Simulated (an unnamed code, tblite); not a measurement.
Removing and adding an electron: BCl2Me (CH₃BCl₂). Charge 0, multiplicity 1. Geometry: PBE-D4/def2-SVP. The unnamed code, gas phase; energy differences of separate SCF runs; the oxidised species was run as a doublet alone; the reduced species was run as a doublet alone.

```xyz
7

B    -0.417    0.439    0.528
Cl   -0.119    0.285    2.262
Cl   -1.578    1.662    0.005
C     0.356   -0.446   -0.505
H     1.332    0.049   -0.711
H    -0.170   -0.538   -1.474
H     0.595   -1.451   -0.105
```

The xTB rows come from tblite. Correlated methods freeze 12 core orbitals.

```
               level  −HOMO (eV)  vertical IE (eV)  −LUMO (eV)  vertical EA (eV)  HOMO–LUMO gap (eV)  IE − EA (eV)                       remarks
            GFN1-xTB       12.62             15.33        7.39              4.00                5.23         11.33                             –
r2SCAN-D4/def2-TZVPD        7.90                 –        1.99             -0.39                5.91             –  HOMO above zero (-1 doublet)
   PBE0-D4/def2-TZVP        8.95             11.26        1.28                 –                7.66             –                             –
  PBE0-D4/def2-TZVPD        8.99                 –        1.38             -0.40                7.61             –  HOMO above zero (-1 doublet)
  CCSD(T)/def2-TZVPP           –             11.54           –                 –                   –             –                             –
```

Estimate the rows for GFN2-xTB, HF/def2-TZVPP, PBE-D4/def2-TZVPD, MP2/def2-TZVPP, CCSD/def2-TZVPP.


```
            level  −HOMO (eV)  vertical IE (eV)  −LUMO (eV)  vertical EA (eV)  HOMO–LUMO gap (eV)  IE − EA (eV)                       remarks
         GFN2-xTB       11.65             14.62        7.32              3.72                4.33         10.90                             –
    HF/def2-TZVPP           –             10.75           –                 –                   –             –                             –
PBE-D4/def2-TZVPD        7.57                 –        2.34             -0.31                5.24             –  HOMO above zero (-1 doublet)
   MP2/def2-TZVPP           –             11.79           –                 –                   –             –                             –
  CCSD/def2-TZVPP           –             11.55           –                 –                   –             –                             –
```

Run but left out: PBE-D4/def2-TZVP, r2SCAN-D4/def2-TZVP (charge +1 doublet: an occupied level 0.02 to 0.14 eV above an empty one).   A HOMO above zero means that the electron is unbound at that level or that self-interaction error raises the level; the energy of removing that electron tells which. Raw xTB energy differences between charge states are shifted by several eV; the methods need an empirical correction for them. A negative affinity means that the extra electron isn't bound; its size then hangs on the basis.

Wall times with 7 atoms in the input: PBE0-D4/def2-TZVP single point in the unnamed code (2 runs), 1.2 to 2.9 s each on 4 threads; PBE-D4/def2-TZVPD single point in the unnamed code (2 runs), 1.4 to 4.3 s each on 4 threads; PBE0-D4/def2-TZVPD single point in the unnamed code (2 runs), 1.7 to 5 s each on 4 threads; r2SCAN-D4/def2-TZVPD single point in the unnamed code (2 runs), 2.7 to 13 s each on 4 threads; CCSD(T)/def2-TZVPP single point in the unnamed code (2 runs), 23 s to 8 min each on 4 threads. They ran on Arm Neoverse V2. Each time covers all that its run computed. The hosts were shared with other jobs. The unnamed code was a development build.
